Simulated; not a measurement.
Reactions of `FCOCC(F)F`.

Isolated molecules relaxed with PBE0-D4/def2-TZVP; ΔE leaves out vibrations. CCSD(T)/CBS is the MP2 limit (def2-TZVPP, def2-QZVPP) plus CCSD(T) − MP2 in def2-TZVPP, frozen cores. This one scheme is used for every species. Each species was taken in one conformer, which may not be the lowest.

Order these by ΔE at CCSD(T)/CBS, lowest first. (Best estimate.)
A. `FCOCC(F)F` + H–F → `FCOCF` + `FCF`
B. `FCOCC(F)F` + `OC(F)CF` → `FCC(F)OC(F)F` + `COCF`
C. `FCOCC(F)F` + `FCCF` → `FCC(F)CC(F)F` + `OCF`
D. `FCOCC(F)F` + `CCO` → `CCOC(F)F` + `COCF`

C (-14.2 kcal/mol), D (-1.7 kcal/mol), B (+3.5 kcal/mol), A (+9.5 kcal/mol).

Largest T1 diagnostic: 0.012, for `FCC(F)OC(F)F`.

Wall-clock times of runs on species here: PBE0-D4/def2-TZVP vibrational analysis (10 runs), 1.2 s to 3.9 min each. They ran on 2 to 4 threads of various AMD EPYC and Arm Neoverse processors (where recorded), plus one NVIDIA H100 GPU for one of the runs. Some shared hosts and GPUs; development build.
